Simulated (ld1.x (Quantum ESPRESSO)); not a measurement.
# PBEsol RRKJ dataset for platinum, scalar-relativistic all-electron reference.

ld1.x (Quantum ESPRESSO) 7.5 input, shortened:

```
&input
   title='Pt', zed=78., rel=1, dft='PBESOL', iswitch=3,
   config='[Xe] 4f14 5d9 5f-2 6s1 6p0'
 /
 &inputp
   pseudotype=2, tm=.false., lloc=1,
   nlcc=.true., new_core_ps=.true.
 /
4
6S  1  0   1.00   0.00  0.90  0.90  0.0
5D  3  2   9.00   0.00  1.50  1.50  0.0
5F  4  3  -2.00   0.15  1.60  1.60  0.0
5P  2  1   6.00   0.00  1.75  1.75  0.0
 &test
   configts(1)='5p6 5d9 6s1 6p0'
 /
```

Is a potential produced?

No. ld1.x (Quantum ESPRESSO) 7.5 stopped with "compute_chi: n is too large": the Bessel-function wave could not be built (negative determinant in compute_phi), and the routine for χ then failed on it. The 6s radius of 0.90 bohr lies inside the outermost node of the all-electron wave at 1.14 bohr.

Run time: the calculation behind this lasted 0.26 s of wall time on one thread (processor not recorded).
